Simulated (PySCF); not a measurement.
Species: (Me2Al-mu-Ph)2, C16H22Al2.
Bonds: Al1–C2, Al1–C3, Al1–C4, Al1–C13, C4–C5, C4–C9, C4–Al10, C5–C6, C6–C7, C7–C8, C8–C9, Al10–C11, Al10–C12, Al10–C13, C13–C14, C13–C18, C14–C15, C15–C16, C16–C17, C17–C18. Hydrogens: H19, H20, H21 on C2; H22, H23, H24 on C3; H25 on C5; H26 on C6; H27 on C7; H28 on C8; H29 on C9; H30, H31, H32 on C11; H33, H34, H35 on C12; H36 on C14; H37 on C15; H38 on C16; H39 on C17; H40 on C18.

NICS = −σ at a ghost point: NICS(0) at the centroid of the ring atoms, NICS(1) 1 Å to either side along the normal of their mean plane, zz for the tensor component along that normal. Level: GIAO PBE0/pcSseg-1 (pcSseg-2 on Al) (PySCF, non-relativistic, gas phase) on the PBE0-D3(BJ)/def2-SVP geometry, one conformer.

Ring bond lengths (Å), with Mayer bond orders in brackets: Al1–C4 2.148 (0.41), C4–Al10 2.146 (0.41), Al10–C13 2.147 (0.41), C13–Al1 2.147 (0.41); C4–C5 1.413 (1.37), C5–C6 1.392 (1.45), C6–C7 1.394 (1.41), C7–C8 1.395 (1.41), C8–C9 1.392 (1.46), C9–C4 1.414 (1.35); C13–C14 1.414 (1.35), C14–C15 1.392 (1.47), C15–C16 1.395 (1.41), C16–C17 1.394 (1.41), C17–C18 1.393 (1.45), C18–C13 1.413 (1.37).

Task: What do the NICS probes read (ppm)?

Result: 
```json
{"ring": "Al1–C4–Al10–C13", "type": "4-membered ring with 2 Al", "NICS(0)": "-3.2", "NICS(1), two faces": "0.3 / -0.4", "NICS(1)zz, two faces": "-1.5 / -1.8", "rms pucker (Å)": "0.06", "centre to ring atoms, mean (Å)": "1.51"}
{"ring": "C4–C5–C6–C7–C8–C9", "type": "6-membered carbocycle", "NICS(0)": "-6.6", "NICS(1), two faces": "-10.3 / -10.3", "NICS(1)zz, two faces": "-26.3 / -26.3", "rms pucker (Å)": "0.00", "centre to ring atoms, mean (Å)": "1.40"}
{"ring": "C13–C14–C15–C16–C17–C18", "type": "6-membered carbocycle", "NICS(0)": "-6.5", "NICS(1), two faces": "-10.3 / -10.3", "NICS(1)zz, two faces": "-26.3 / -26.3", "rms pucker (Å)": "0.00", "centre to ring atoms, mean (Å)": "1.40"}
```

Task: What can be read from them?

Result: 
- Al1–C4–Al10–C13: mean NICS(1)zz -1.7 ppm, near zero. Al1, C4, Al10, C13 have four or more neighbours, so the value isn't read as a sign of a π ring current.
- C4–C5–C6–C7–C8–C9: mean NICS(1)zz -26.3 ppm, shielded. C4 has four or more neighbours; no verdict on aromaticity is drawn.
- C13–C14–C15–C16–C17–C18: mean NICS(1)zz -26.3 ppm, shielded. C13 has four or more neighbours, so the value isn't read as a sign of a π ring current.

Task: How shielded are the nuclei of the rings and their hydrogens (means over atoms taken as equivalent)?

Result: 
| atoms | environment | σ isotropic (ppm) | principal values of the symmetric part, first atom (ppm) |
| --- | --- | --- | --- |
| Al1 (×2) | aluminium bonded to 4 C | 410.8 | 346.9, 365.9, 519.5 |
| C4 (×2) | carbon bonded to 2 Al and 2 C | 46.9 | -31.5, -22.3, 194.2 |
| C5 (×4) | carbon bonded to 2 C and H | 22.9 | -105.1, 4.8, 170.2 |
| C6 (×4) | carbon bonded to 2 C and H | 52.1 | -59.4, 41.3, 174.1 |
| C7 (×2) | carbon bonded to 2 C and H | 43.6 | -66.1, 22.0, 174.9 |
| H25 (×4) | hydrogen on carbon | 22.76 | 19.2, 20.1, 29.1 |
| H26 (×4) | hydrogen on carbon | 23.71 | 20.0, 23.9, 27.2 |
| H27 (×2) | hydrogen on carbon | 23.60 | 20.1, 24.5, 26.1 |

The PBE0/pcSseg-1 Al:pcSseg-2 NMR shielding run behind this (40 atoms in its input) needed 3 min (wall time) on 2 threads of Intel Xeon 6975P-C, with a peak memory of 4.8 GiB. The machine was shared with other jobs.
